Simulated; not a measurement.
**Nudged elastic band run: CH₇BFN**

The input (input.yaml):

```yaml
crystal:
  periodic: [false, false, false]
  atoms:
    - { symbol: B, position_ang: [0.010572, -0.289688, 0.423482] }
    - { symbol: C, position_ang: [-0.042113, 0.406366, 1.871461] }
    - { symbol: H, position_ang: [-1.022267, 0.28722, 2.373064] }
    - { symbol: H, position_ang: [0.738704, 0.033276, 2.564987] }
    - { symbol: H, position_ang: [0.123178, 1.494546, 1.775579] }
    - { symbol: F, position_ang: [1.281428, -0.299558, -0.184754] }
    - { symbol: H, position_ang: [-0.897448, 0.001327, -0.350315] }
    - { symbol: "N", position_ang: [-0.250319, -1.98023, 0.689721] }
    - { symbol: H, position_ang: [-1.054306, -2.344489, 0.165456] }
    - { symbol: H, position_ang: [0.596286, -2.453525, 0.346913] }
    - { symbol: H, position_ang: [-0.374317, -2.220646, 1.681605] }
basis:
  gaussian: { orbitals: "6-31G*" }
hamiltonian:
  xc: pbe
  dispersion: d4
neb:
  order_check: false
  images: 9
  f_tol: 0.5
  max_iterations: 60
  final_atoms:
    - { symbol: B, position_ang: [-0.13659582, -0.78794428, -0.96781882] }
    - { symbol: C, position_ang: [-0.03641945, 0.10895179, 2.94381643] }
    - { symbol: H, position_ang: [-0.41617398, 0.93485609, 3.56405572] }
    - { symbol: H, position_ang: [0.85899209, -0.31869506, 3.42112778] }
    - { symbol: H, position_ang: [0.21577533, 0.48732265, 1.94241547] }
    - { symbol: F, position_ang: [0.3466259, 0.38298719, -0.48910843] }
    - { symbol: H, position_ang: [-0.58532186, -0.81940907, -2.0870891] }
    - { symbol: "N", position_ang: [-0.10713635, -1.93235577, -0.15717345] }
    - { symbol: H, position_ang: [-0.46120239, -2.8316129, -0.47029894] }
    - { symbol: H, position_ang: [0.24801593, -1.92591801, 0.79762507] }
    - { symbol: H, position_ang: [-0.81716139, -0.66358363, 2.85964727] }
  initial_path:
    images:
      - { positions_ang: [[0.010572, -0.289688, 0.423482], [-0.042113, 0.406366, 1.871461], [-1.022267, 0.28722, 2.373064], [0.738704, 0.033276, 2.564987], [0.123178, 1.494546, 1.775579], [1.281428, -0.299558, -0.184754], [-0.897448, 0.001327, -0.350315], [-0.250319, -1.98023, 0.689721], [-1.054306, -2.344489, 0.165456], [0.596286, -2.453525, 0.346913], [-0.374317, -2.220646, 1.681605]] }
      - { positions_ang: [[0.01464349, -0.24733411, 0.33003058], [-0.03478323, 0.33775355, 1.87732157], [-1.02122344, 0.18934413, 2.3529814], [0.73947503, -0.09964556, 2.51934003], [0.14601306, 1.41641663, 1.86071831], [1.26233721, -0.26846122, -0.28364451], [-0.91558427, -0.0198305, -0.4117702], [-0.24968358, -1.93751953, 0.68349779], [-0.97600672, -2.38175101, 0.14294277], [0.47883579, -2.35684341, 0.61089903], [-0.33462534, -1.99752996, 1.67488222]] }
      - { positions_ang: [[0.01871498, -0.20498022, 0.23657915], [-0.02745345, 0.2691411, 1.88318214], [-1.02017987, 0.09146826, 2.33289881], [0.74024606, -0.23256712, 2.47369307], [0.16884812, 1.33828726, 1.94585761], [1.24324641, -0.23736445, -0.38253502], [-0.93372054, -0.040988, -0.4732254], [-0.24904816, -1.89480905, 0.67727459], [-0.89770744, -2.41901303, 0.12042954], [0.36138558, -2.26016183, 0.87488505], [-0.29493368, -1.77441393, 1.66815945]] }
      - { positions_ang: [[0.02278647, -0.16262634, 0.14312773], [-0.02012368, 0.20052865, 1.8890427], [-1.01913631, -0.00640761, 2.31281621], [0.74101709, -0.36548868, 2.4280461], [0.19168318, 1.26015789, 2.03099692], [1.22415562, -0.20626767, -0.48142552], [-0.95185681, -0.0621455, -0.5346806], [-0.24841274, -1.85209858, 0.67105138], [-0.81940817, -2.45627504, 0.09791632], [0.24393537, -2.16348024, 1.13887108], [-0.25524203, -1.55129789, 1.66143667]] }
      - { positions_ang: [[0.02685796, -0.12027245, 0.0496763], [-0.0127939, 0.13191621, 1.89490327], [-1.01809274, -0.10428348, 2.29273362], [0.74178813, -0.49841024, 2.38239913], [0.21451824, 1.18202852, 2.11613623], [1.20506482, -0.1751709, -0.58031603], [-0.96999308, -0.083303, -0.5961358], [-0.24777733, -1.8093881, 0.66482818], [-0.74110889, -2.49353705, 0.07540309], [0.12648516, -2.06679866, 1.40285711], [-0.21555037, -1.32818185, 1.65471389]] }
      - { positions_ang: [[0.03092945, -0.07791856, -0.04377512], [-0.00546413, 0.06330376, 1.90076384], [-1.01704918, -0.20215935, 2.27265102], [0.74255916, -0.6313318, 2.33675217], [0.23735329, 1.10389914, 2.20127554], [1.18597403, -0.14407412, -0.67920654], [-0.98812935, -0.1044605, -0.657591], [-0.24714191, -1.76667763, 0.65860497], [-0.66280961, -2.53079906, 0.05288986], [0.00903496, -1.97011707, 1.66684313], [-0.17585871, -1.10506581, 1.64799112]] }
      - { positions_ang: [[-0.0025756, -0.2199237, -0.22858386], [-0.01165519, 0.07243336, 2.10937436], [-0.89687414, 0.02524374, 2.53093196], [0.76584575, -0.56880445, 2.55362729], [0.2330377, 0.98058385, 2.14950352], [1.0181044, -0.03866186, -0.64118692], [-0.90756785, -0.24745021, -0.94349062], [-0.2191408, -1.79981326, 0.49544929], [-0.62248817, -2.59096183, -0.0517479], [0.05683115, -1.96127726, 1.49299952], [-0.30411925, -1.01676938, 1.89032235]] }
      - { positions_ang: [[-0.03608066, -0.36192885, -0.4133926], [-0.01784626, 0.08156297, 2.31798488], [-0.7766991, 0.25264683, 2.7892129], [0.78913233, -0.50627711, 2.77050241], [0.22872211, 0.85726855, 2.09773151], [0.85023478, 0.0667504, -0.60316729], [-0.82700635, -0.39043993, -1.22939024], [-0.19113969, -1.83294888, 0.33229361], [-0.58216672, -2.6511246, -0.15638566], [0.10462734, -1.95243745, 1.31915591], [-0.43237978, -0.92847294, 2.13265358]] }
      - { positions_ang: [[-0.06958571, -0.50393399, -0.59820134], [-0.02403732, 0.09069258, 2.5265954], [-0.65652406, 0.48004992, 3.04749384], [0.81241892, -0.44374976, 2.98737753], [0.22440651, 0.73395325, 2.0459595], [0.68236515, 0.17216266, -0.56514767], [-0.74644486, -0.53342964, -1.51528986], [-0.16313857, -1.86608451, 0.16913792], [-0.54184528, -2.71128736, -0.26102342], [0.15242354, -1.94359764, 1.1453123], [-0.56064032, -0.84017651, 2.37498481]] }
      - { positions_ang: [[-0.10309077, -0.64593914, -0.78301008], [-0.03022839, 0.09982219, 2.73520591], [-0.53634902, 0.70745301, 3.30577478], [0.83570551, -0.38122241, 3.20425266], [0.22009092, 0.61063795, 1.99418749], [0.51449553, 0.27757493, -0.52712805], [-0.66588336, -0.67641935, -1.80118948], [-0.13513746, -1.89922014, 0.00598224], [-0.50152384, -2.77145013, -0.36566118], [0.20021973, -1.93475782, 0.97146868], [-0.68890085, -0.75188007, 2.61731604]] }
      - { positions_ang: [[-0.13659582, -0.78794428, -0.96781882], [-0.03641945, 0.10895179, 2.94381643], [-0.41617398, 0.93485609, 3.56405572], [0.85899209, -0.31869506, 3.42112778], [0.21577533, 0.48732265, 1.94241547], [0.3466259, 0.38298719, -0.48910843], [-0.58532186, -0.81940907, -2.0870891], [-0.10713635, -1.93235577, -0.15717345], [-0.46120239, -2.8316129, -0.47029894], [0.24801593, -1.92591801, 0.79762507], [-0.81716139, -0.66358363, 2.85964727]] }
```

Run as:

```bash
$ dft run input.yaml --threads 1 --pin off --max-ram 2048MiB --backend cpu --events-out ev --progress --plain --runs-dir out
```

Output, in part (warnings, iteration lines, the closing report on the highest movable image, with atoms numbered from 0):

```
NEB end point (image 0): max|allowed force component| = 1.743e-2 eV/Å (the criterion of neb.relax_end_points is 1.000e-1)
NEB end point (image 10): max|allowed force component| = 1.693e-2 eV/Å (the criterion of neb.relax_end_points is 1.000e-1)
NEB iter   1: max|band force component| = 3.754e1 eV/Å  barrier→ = 11.3352 eV  barrier← = 11.9642 eV  Δτ_max = 0.1965 Å  (293 SCF iters)
NEB iter   2: max|band force component| = 6.282e0 eV/Å  barrier→ = 4.4835 eV  barrier← = 5.1125 eV  Δτ_max = 0.1994 Å  (299 SCF iters)
NEB iter   3: max|band force component| = 2.845e0 eV/Å  barrier→ = 3.2101 eV  barrier← = 3.8391 eV  Δτ_max = 0.2000 Å  (276 SCF iters)
NEB iter   4: max|band force component| = 3.981e0 eV/Å  barrier→ = 2.5009 eV  barrier← = 3.1299 eV  Δτ_max = 0.1025 Å  (274 SCF iters)
NEB iter   5: max|band force component| = 1.335e0 eV/Å  barrier→ = 1.9500 eV  barrier← = 2.5790 eV  Δτ_max = 0.2000 Å  (249 SCF iters)
NEB iter   6: max|band force component| = 2.655e0 eV/Å  barrier→ = 2.2144 eV  barrier← = 2.8434 eV  Δτ_max = 0.1024 Å  (248 SCF iters)
NEB iter   7: max|band force component| = 2.151e0 eV/Å  barrier→ = 2.2420 eV  barrier← = 2.8710 eV  Δτ_max = 0.1003 Å  (250 SCF iters)
NEB iter   8: max|band force component| = 1.513e0 eV/Å  barrier→ = 2.0658 eV  barrier← = 2.6948 eV  Δτ_max = 0.1016 Å  (254 SCF iters)
NEB iter   9: max|band force component| = 1.387e0 eV/Å  barrier→ = 1.8055 eV  barrier← = 2.4345 eV  Δτ_max = 0.1002 Å  (245 SCF iters)
NEB iter  10: max|band force component| = 8.482e-1 eV/Å  barrier→ = 1.5318 eV  barrier← = 2.1608 eV  Δτ_max = 0.1997 Å  (256 SCF iters)
NEB iter  11: max|band force component| = 1.131e0 eV/Å  barrier→ = 1.2664 eV  barrier← = 1.8954 eV  Δτ_max = 0.1009 Å  (241 SCF iters)
NEB iter  12: max|band force component| = 1.888e0 eV/Å  barrier→ = 1.0209 eV  barrier← = 1.6498 eV  CI = image 4  Δτ_max = 0.2000 Å  (244 SCF iters)
NEB iter  13: max|band force component| = 8.088e-1 eV/Å  barrier→ = 1.5320 eV  barrier← = 2.1610 eV  CI = image 4  Δτ_max = 0.2000 Å  (250 SCF iters)
NEB iter  14: max|band force component| = 2.079e0 eV/Å  barrier→ = 1.7662 eV  barrier← = 2.3952 eV  CI = image 4  Δτ_max = 0.0996 Å  (252 SCF iters)
NEB iter  15: max|band force component| = 1.003e0 eV/Å  barrier→ = 1.6178 eV  barrier← = 2.2467 eV  CI = image 4  Δτ_max = 0.1930 Å  (257 SCF iters)
NEB iter  16: max|band force component| = 4.361e-1 eV/Å  barrier→ = 1.6534 eV  barrier← = 2.2824 eV  CI = image 4  Δτ_max = 0.0000 Å  (489 SCF iters)
Total energy: -6027.23696581 eV, -221.4968730856 hartree
Atom 0 at     0.054614    -0.508197     0.266302 Å, force    -0.119978     0.148090    -0.233378 eV/Å
Atom 1 at    -0.064880     0.174126     1.948171 Å, force    -0.174810     0.070187     0.336336 eV/Å
Atom 2 at    -0.894118     0.129096     2.689522 Å, force     0.066179     0.004361    -0.072787 eV/Å
Atom 3 at     0.885053     0.031392     2.476375 Å, force     0.148409    -0.055501     0.154692 eV/Å
Atom 4 at    -0.107984     1.207478     1.570257 Å, force     0.005803    -0.015265     0.001880 eV/Å
Atom 5 at     1.344672    -0.260276    -0.157244 Å, force    -0.046004    -0.029722     0.087137 eV/Å
Atom 6 at    -0.854520     0.051180    -0.314211 Å, force    -0.009069    -0.176050    -0.198396 eV/Å
Atom 7 at    -0.297182    -2.009167     0.558645 Å, force     0.010376     0.207242     0.386659 eV/Å
Atom 8 at    -0.932667    -2.503717    -0.064109 Å, force    -0.105157    -0.057796    -0.089074 eV/Å
Atom 9 at     0.490487    -2.597787     0.844056 Å, force    -0.013786    -0.020440    -0.054096 eV/Å
Atom 10 at    -0.514078    -1.079529     1.539435 Å, force     0.238038    -0.075108    -0.318972 eV/Å
Dipole moment:    -0.219349    -0.412492     0.284815 e Å
```

The run converged. The threshold of 0.5 eV/Å is loose, so the images may lie well off the minimum-energy path. A structure lower than the first end lies on the path between it and the top, so the climb from that side starts below the end, which may itself be a saddle point or a shallow side well. Neighbouring images differ by up to 1.6 eV, so the band resolves the path poorly. The order of the stationary point at the top wasn't checked. The orbitals stay closed-shell, which can raise the energy where a bond breaks towards radicals; this wasn't checked here.

Final band (atoms are numbered from 1 in the order of the input):

```tsv
image	path coordinate (Å)	energy (kcal/mol)	B1–C2 (Å)	N8–H11 (Å)	C2–H11 (Å)
0	0.00	0.0	1.61	1.03	2.65
1	0.60	-0.3	1.61	1.03	2.69
2	1.20	0.1	1.61	1.03	2.53
3	1.80	12.3	1.66	1.05	1.96
4	2.39	38.1	1.82	1.37	1.39
5	3.24	2.1	2.49	2.01	1.11
6	4.08	-11.8	2.99	2.49	1.10
7	4.92	-13.7	3.43	2.90	1.10
8	5.77	-13.9	3.66	3.00	1.10
9	6.61	-14.3	3.82	3.13	1.10
10	7.45	-14.5	4.01	3.35	1.10
```

The run took 5.8 min on 1 thread of Arm Neoverse V1, on a shared host, peak memory 0.12 GiB.
